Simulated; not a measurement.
Molecule: sum formula H$_{8}$Si$_{2}$N$_{2}$O (charge 0, singlet). SMILES: N[SiH2]O[SiH2]N

Atoms: N1, Si2, O3, Si4, N5, H6, H7, H8, H9, H10, H11, H12, H13. Bonds: N1-Si2, N1-H6, N1-H7, Si2-O3, Si2-H8, Si2-H9, O3-Si4, Si4-N5, Si4-H10, Si4-H11, N5-H12, N5-H13.

Optimised bond lengths (Å) and angles (degrees) at several levels: HF/def2-TZVP with the program; SVWN5/def2-TZVP with the program; PBE/def2-TZVP with the program; r2SCAN/def2-TZVP with the program; B3LYP-D3(BJ)/def2-TZVP with the program; PBE0/def2-TZVP with the program; wB97X-V/def2-TZVP with the program.

```json
[
 {"coordinate": "N1-Si2", "HF/def2-TZVP": "1.700", "SVWN5/def2-TZVP": "1.699", "PBE/def2-TZVP": "1.721", "r2SCAN/def2-TZVP": "…", "B3LYP-D3(BJ)/def2-TZVP": "1.711", "PBE0/def2-TZVP": "1.706", "wB97X-V/def2-TZVP": "1.710"},
 {"coordinate": "N1-H6", "HF/def2-TZVP": "0.994", "SVWN5/def2-TZVP": "1.017", "PBE/def2-TZVP": "1.016", "r2SCAN/def2-TZVP": "1.008", "B3LYP-D3(BJ)/def2-TZVP": "1.007", "PBE0/def2-TZVP": "1.007", "wB97X-V/def2-TZVP": "1.008"},
 {"coordinate": "Si2-O3", "HF/def2-TZVP": "1.614", "SVWN5/def2-TZVP": "1.638", "PBE/def2-TZVP": "1.656", "r2SCAN/def2-TZVP": "…", "B3LYP-D3(BJ)/def2-TZVP": "1.640", "PBE0/def2-TZVP": "1.636", "wB97X-V/def2-TZVP": "1.640"},
 {"coordinate": "Si2-H8", "HF/def2-TZVP": "1.473", "SVWN5/def2-TZVP": "1.490", "PBE/def2-TZVP": "1.490", "r2SCAN/def2-TZVP": "1.480", "B3LYP-D3(BJ)/def2-TZVP": "1.476", "PBE0/def2-TZVP": "1.482", "wB97X-V/def2-TZVP": "1.480"},
 {"coordinate": "Si2-H9", "HF/def2-TZVP": "1.473", "SVWN5/def2-TZVP": "1.496", "PBE/def2-TZVP": "1.495", "r2SCAN/def2-TZVP": "1.484", "B3LYP-D3(BJ)/def2-TZVP": "1.480", "PBE0/def2-TZVP": "1.485", "wB97X-V/def2-TZVP": "1.484"},
 {"coordinate": "O3-Si4", "HF/def2-TZVP": "1.614", "SVWN5/def2-TZVP": "1.638", "PBE/def2-TZVP": "1.656", "r2SCAN/def2-TZVP": "…", "B3LYP-D3(BJ)/def2-TZVP": "1.640", "PBE0/def2-TZVP": "1.636", "wB97X-V/def2-TZVP": "1.640"},
 {"coordinate": "Si4-N5", "HF/def2-TZVP": "1.700", "SVWN5/def2-TZVP": "1.699", "PBE/def2-TZVP": "1.721", "r2SCAN/def2-TZVP": "…", "B3LYP-D3(BJ)/def2-TZVP": "1.711", "PBE0/def2-TZVP": "1.706", "wB97X-V/def2-TZVP": "1.710"},
 {"coordinate": "Si2-N1-H6", "HF/def2-TZVP": "122.1", "SVWN5/def2-TZVP": "121.9", "PBE/def2-TZVP": "120.6", "r2SCAN/def2-TZVP": "…", "B3LYP-D3(BJ)/def2-TZVP": "121.8", "PBE0/def2-TZVP": "121.3", "wB97X-V/def2-TZVP": "121.8"},
 {"coordinate": "H6-N1-H7", "HF/def2-TZVP": "111.7", "SVWN5/def2-TZVP": "112.2", "PBE/def2-TZVP": "111.0", "r2SCAN/def2-TZVP": "…", "B3LYP-D3(BJ)/def2-TZVP": "111.5", "PBE0/def2-TZVP": "111.5", "wB97X-V/def2-TZVP": "111.7"}
]
```

Question: Fill in the missing entries.

Answer: 
- N1-Si2, r2SCAN/def2-TZVP: 1.708
- Si2-O3, r2SCAN/def2-TZVP: 1.639
- O3-Si4, r2SCAN/def2-TZVP: 1.639
- Si4-N5, r2SCAN/def2-TZVP: 1.708
- Si2-N1-H6, r2SCAN/def2-TZVP: 121.4
- H6-N1-H7, r2SCAN/def2-TZVP: 111.2
